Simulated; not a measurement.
## Nudged elastic band run: Cl$_{2}$F$_{2}$H$_{2}$OZr

input.yaml

```yaml
crystal:
  periodic: [false, false, false]
  atoms:
    - { symbol: Zr, position_ang: [-0.0563, 0.059708, 0.164293] }
    - { symbol: Cl, position_ang: [-0.604681, -0.454335, 2.448835] }
    - { symbol: F, position_ang: [1.729734, -0.007759, -0.519154] }
    - { symbol: Cl, position_ang: [-1.476948, 1.686796, -0.846219] }
    - { symbol: F, position_ang: [-0.671261, -1.539425, -0.641479] }
    - { symbol: O, position_ang: [1.10723, 1.82242, 1.216685] }
    - { symbol: H, position_ang: [1.987878, 2.045496, 0.938036] }
    - { symbol: H, position_ang: [0.921148, 2.2329, 2.051803] }
basis:
  gaussian: { orbitals: def2-SVP }
hamiltonian:
  xc: hf
neb:
  order_check: false
  images: 5
  f_tol: 0.05
  max_iterations: 60
  final_atoms:
    - { symbol: Zr, position_ang: [0.55516337, 0.39251754, -0.26907044] }
    - { symbol: Cl, position_ang: [-0.72084423, 0.65620056, 2.91454231] }
    - { symbol: F, position_ang: [1.14527218, 0.1621373, -2.05920855] }
    - { symbol: Cl, position_ang: [-1.3361708, 1.87929724, -0.44227168] }
    - { symbol: F, position_ang: [0.12774498, -1.37549837, 0.29853433] }
    - { symbol: O, position_ang: [2.02509961, 1.13773903, 0.66912593] }
    - { symbol: H, position_ang: [2.7479085, 1.49729564, 1.15286013] }
    - { symbol: H, position_ang: [-1.60737361, 1.49611207, 2.54828796] }
  initial_path:
    images:
      - { positions_ang: [[-0.0563, 0.059708, 0.164293], [-0.604681, -0.454335, 2.448835], [1.729734, -0.007759, -0.519154], [-1.476948, 1.686796, -0.846219], [-0.671261, -1.539425, -0.641479], [1.10723, 1.82242, 1.216685], [1.987878, 2.045496, 0.938036], [0.921148, 2.2329, 2.051803]] }
      - { positions_ang: [[-0.03005461, 0.03498316, 0.11102536], [-0.41395803, -0.29324822, 2.59043531], [1.78702679, -0.00392918, -0.55253349], [-1.37745565, 1.79478807, -0.86034193], [-0.7386289, -1.5775614, -0.6434423], [1.02675343, 1.90693454, 1.05663978], [1.87443461, 2.00538631, 1.07801778], [0.80868236, 1.97844772, 2.0329995]] }
      - { positions_ang: [[-0.00380921, 0.01025832, 0.05775772], [-0.22323507, -0.13216145, 2.73203561], [1.84431957, -9.936e-05, -0.58591298], [-1.27796329, 1.90278015, -0.87446486], [-0.80599681, -1.61569779, -0.64540561], [0.94627686, 1.99144908, 0.89659456], [1.76099123, 1.96527662, 1.21799956], [0.69621673, 1.72399543, 2.01419599]] }
      - { positions_ang: [[0.02243618, -0.01446652, 0.00449008], [-0.0325121, 0.02892533, 2.87363592], [1.90161236, 0.00373046, -0.61929247], [-1.17847094, 2.01077222, -0.88858778], [-0.87336471, -1.65383419, -0.64736891], [0.86580029, 2.07596363, 0.73654934], [1.64754784, 1.92516693, 1.35798134], [0.58375109, 1.46954315, 1.99539249]] }
      - { positions_ang: [[0.20001191, 0.12119483, -0.08669676], [-0.26195614, 0.23801707, 2.88727138], [1.64949897, 0.05653274, -1.09926449], [-1.23103756, 1.96694723, -0.73981575], [-0.53966148, -1.56105559, -0.33206783], [1.25223339, 1.76322209, 0.71407487], [2.01433473, 1.78254317, 1.2896076], [-0.14662381, 1.47839945, 2.17969098]] }
      - { positions_ang: [[0.37758764, 0.25685619, -0.1778836], [-0.49140019, 0.44710882, 2.90090685], [1.39738558, 0.10933502, -1.57923652], [-1.28360418, 1.92312223, -0.59104371], [-0.20595825, -1.46827698, -0.01676675], [1.6386665, 1.45048056, 0.6916004], [2.38112161, 1.6399194, 1.22123387], [-0.87699871, 1.48725576, 2.36398947]] }
      - { positions_ang: [[0.55516337, 0.39251754, -0.26907044], [-0.72084423, 0.65620056, 2.91454231], [1.14527218, 0.1621373, -2.05920855], [-1.3361708, 1.87929724, -0.44227168], [0.12774498, -1.37549837, 0.29853433], [2.02509961, 1.13773903, 0.66912593], [2.7479085, 1.49729564, 1.15286013], [-1.60737361, 1.49611207, 2.54828796]] }
```

Run as:

```bash
$ dft run input.yaml --threads 2 --pin off --max-ram 3072MiB --backend cpu --events-out ev --progress --plain --runs-dir out
```

Output, in part (warnings, iteration lines, the closing report on the highest movable image, with atoms numbered from 0):

```
NEB end point (image 0): max|allowed force component| = 2.652e-2 eV/Å (the criterion of neb.relax_end_points is 1.000e-2)
NEB end point (image 6): max|allowed force component| = 5.770e-3 eV/Å (the criterion of neb.relax_end_points is 1.000e-2)
NEB iter   1: max|band force component| = 8.342e0 eV/Å  barrier→ = 4.9572 eV  barrier← = 3.9972 eV  Δτ_max = 0.2000 Å  (276 SCF iters)
NEB iter   2: max|band force component| = 4.642e0 eV/Å  barrier→ = 2.6489 eV  barrier← = 1.6889 eV  Δτ_max = 0.2000 Å  (197 SCF iters)
NEB iter   3: max|band force component| = 3.042e0 eV/Å  barrier→ = 2.0607 eV  barrier← = 1.1008 eV  Δτ_max = 0.1987 Å  (189 SCF iters)
NEB iter   4: max|band force component| = 2.680e0 eV/Å  barrier→ = 1.8545 eV  barrier← = 0.8945 eV  Δτ_max = 0.1997 Å  (193 SCF iters)
NEB iter   5: max|band force component| = 2.699e0 eV/Å  barrier→ = 1.8437 eV  barrier← = 0.8837 eV  Δτ_max = 0.2000 Å  (188 SCF iters)
NEB iter   6: max|band force component| = 2.682e0 eV/Å  barrier→ = 1.7423 eV  barrier← = 0.7824 eV  Δτ_max = 0.2000 Å  (187 SCF iters)
NEB iter   7: max|band force component| = 4.183e0 eV/Å  barrier→ = 1.8201 eV  barrier← = 0.8601 eV  Δτ_max = 0.1023 Å  (186 SCF iters)
NEB iter   8: max|band force component| = 2.142e0 eV/Å  barrier→ = 1.5053 eV  barrier← = 0.5454 eV  Δτ_max = 0.2000 Å  (190 SCF iters)
NEB iter   9: max|band force component| = 1.297e0 eV/Å  barrier→ = 1.2892 eV  barrier← = 0.3292 eV  Δτ_max = 0.1995 Å  (187 SCF iters)
NEB iter  10: max|band force component| = 3.708e-1 eV/Å  barrier→ = 1.1791 eV  barrier← = 0.2191 eV  CI = image 3  Δτ_max = 0.1999 Å  (188 SCF iters)
NEB iter  11: max|band force component| = 4.218e-1 eV/Å  barrier→ = 1.2585 eV  barrier← = 0.2985 eV  CI = image 3  Δτ_max = 0.1001 Å  (192 SCF iters)
NEB iter  12: max|band force component| = 5.053e-1 eV/Å  barrier→ = 1.3120 eV  barrier← = 0.3521 eV  CI = image 3  Δτ_max = 0.1006 Å  (193 SCF iters)
NEB iter  13: max|band force component| = 6.530e-1 eV/Å  barrier→ = 1.3556 eV  barrier← = 0.3956 eV  CI = image 3  Δτ_max = 0.0504 Å  (189 SCF iters)
NEB iter  14: max|band force component| = 8.711e-1 eV/Å  barrier→ = 1.3833 eV  barrier← = 0.4233 eV  CI = image 3  Δτ_max = 0.1012 Å  (194 SCF iters)
NEB iter  15: max|band force component| = 6.692e-1 eV/Å  barrier→ = 1.4586 eV  barrier← = 0.4986 eV  CI = image 3  Δτ_max = 0.1003 Å  (194 SCF iters)
NEB iter  16: max|band force component| = 6.173e-1 eV/Å  barrier→ = 1.5238 eV  barrier← = 0.5638 eV  CI = image 3  Δτ_max = 0.0654 Å  (191 SCF iters)
NEB iter  17: max|band force component| = 4.146e-1 eV/Å  barrier→ = 1.4824 eV  barrier← = 0.5224 eV  CI = image 3  Δτ_max = 0.0922 Å  (193 SCF iters)
NEB iter  18: max|band force component| = 4.309e-1 eV/Å  barrier→ = 1.4562 eV  barrier← = 0.4963 eV  CI = image 3  Δτ_max = 0.0463 Å  (193 SCF iters)
NEB iter  19: max|band force component| = 2.366e-1 eV/Å  barrier→ = 1.4492 eV  barrier← = 0.4893 eV  CI = image 3  Δτ_max = 0.0461 Å  (194 SCF iters)
NEB iter  20: max|band force component| = 2.736e-1 eV/Å  barrier→ = 1.4484 eV  barrier← = 0.4885 eV  CI = image 3  Δτ_max = 0.0230 Å  (197 SCF iters)
NEB iter  21: max|band force component| = 4.335e-2 eV/Å  barrier→ = 1.4482 eV  barrier← = 0.4882 eV  CI = image 3  Δτ_max = 0.0000 Å  (512 SCF iters)
Total energy: -33748.60608130 eV, -1240.2383978610 hartree
Atom 0 at     0.145238     0.384198    -0.090109 Å, force     0.003870     0.019109    -0.001844 eV/Å
Atom 1 at    -0.872727     0.621923     2.536063 Å, force     0.003783     0.011706    -0.008432 eV/Å
Atom 2 at     1.485402     0.417357    -1.426944 Å, force    -0.002834     0.002413    -0.000784 eV/Å
Atom 3 at    -1.619873     1.620043    -1.086239 Å, force    -0.000781    -0.003687     0.002039 eV/Å
Atom 4 at    -0.162934    -1.480135     0.021266 Å, force     0.001076    -0.011834     0.002765 eV/Å
Atom 5 at     1.332488     1.356075     1.280821 Å, force     0.027228    -0.008595    -0.003502 eV/Å
Atom 6 at     2.197332     1.740081     1.334831 Å, force    -0.022369    -0.001525    -0.002779 eV/Å
Atom 7 at     0.431874     1.186258     2.243111 Å, force    -0.009972    -0.007586     0.012538 eV/Å
Dipole moment:     0.604509     0.351466     0.385828 e Å
```

It converged. Neighbouring images differ by up to 1.2 eV, so the band resolves the path poorly. A vibrational analysis at the climbing image gives one clearly imaginary mode, 1159i cm⁻¹: a first-order saddle point. The orbitals stay closed-shell, which can raise the energy where a bond breaks towards radicals; this wasn't checked here.

Final band (atoms are numbered from 1 in the order of the input):

| image | path coordinate (Å) | energy (eV) | Zr1–Cl2 (Å) | O6–H8 (Å) | Cl2–H8 (Å) |
| --- | --- | --- | --- | --- | --- |
| 0 | 0.00 | 0.00 | 2.41 | 0.95 | 3.12 |
| 1 | 0.91 | 0.07 | 2.43 | 0.95 | 2.77 |
| 2 | 1.83 | 0.23 | 2.49 | 0.96 | 2.35 |
| 3 | 2.74 | 1.45 | 2.83 | 1.33 | 1.45 |
| 4 | 3.86 | 1.03 | 3.27 | 2.51 | 1.27 |
| 5 | 4.98 | 1.00 | 3.32 | 3.49 | 1.27 |
| 6 | 6.10 | 0.96 | 3.44 | 4.11 | 1.27 |

Run time: 5 min on 2 threads of Intel(R) Xeon(R) Platinum 8259CL CPU @ 2.50GHz (Skylake/Cascade Lake), with other jobs on the host, peak memory 0.31 GiB.
